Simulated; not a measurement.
Harmonic frequencies (cm⁻¹) at PBE0-D4/def2-TZVP from the program: 97, 134, 200, 211, 358, 394, 400, 550, 606, 665, 794, 898, 1087, 1563, 2397, 2408, 3611, 3704.

Each molecule was computed in one conformer, which needn't be the lowest.

(1) Which molecule is it?
A. `[NH2][Al]([F])[PH2]`
B. `[Br][SbH][Br]`
C. `[I][GaH][I]`
D. `NC(N)(O)O`

## Answers

(1) A.

Wall-clock times of runs on species here: PBE0-D4/def2-TZVP vibrational analysis (4 runs), 56 to 99 s each. They ran on 2 to 4 threads of various Arm Neoverse and Intel Xeon processors. Shared hosts; development build.
